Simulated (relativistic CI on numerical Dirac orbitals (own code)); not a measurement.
## Fl¹⁰²⁺: sensitivity of the levels to the model

Base calculation: Dirac-Coulomb-Breit CI, separate exchange-only KLI orbitals for each configuration, a model potential for QED, unscaled Slater integrals.

CI space (outside the closed core [Ne]): 3s², 3s3p, 3p², 3s3d, 3d², 3p3d, 3p4s, 3s4s, 3d4s, 3s4p, 3s4d, 3s4f, 3s5s, 3s5p, 4s², 3s5d. Levels of other configurations are missing.

The lowest level and the first level of each name with at least 55 % of one term (blank where a level has no safe partner in the second run):

```csv
Level,Base (eV),Shift (eV)
3s² ¹S0,0.00,0.00
3s3p ³P°0,269.03,+0.30
3s3p ³P°1,299.06,+0.30
3p² ³P0,642.74,+0.61
3s3p ³P°2,3657.28,+0.29
3s3p ¹P°1,3721.26,+0.29
3p² ³P1,3999.48,+0.55
3s3d ³D1,4025.06,-0.86
3p3d ³F°2,4309.24,-0.56
3s3d ³D3,4624.09,-0.86
3s3d ¹D2,4654.31,-0.86
3p² ³P2,7399.24,+0.53
3p² ¹S0,7434.79,+0.53
3p3d ³P°0,7746.77,-0.55
```

At this charge energies of transitions that change n are usually good to better than 1 %, and those within a shell (Δn = 0) to a few per cent.

Task: One thing was changed in a second run, which moved the levels as shown. Which?
A. configuration mixing switched off
B. Breit term removed
C. one mean potential for all configurations
D. QED terms removed

Result: C. One mean potential for all configurations. One potential for all configurations removes the relaxation of the orbitals, which moves whole configurations and changes the integrals a little.

LS names give the leading component of a level, which can be under half, so a name can repeat, a term be missing and a line seem to break the LS rules.

Cost: of two timed runs behind this, the shorter took 0.79 s of wall time and the longer 1.3 s, on one thread (processor not recorded).
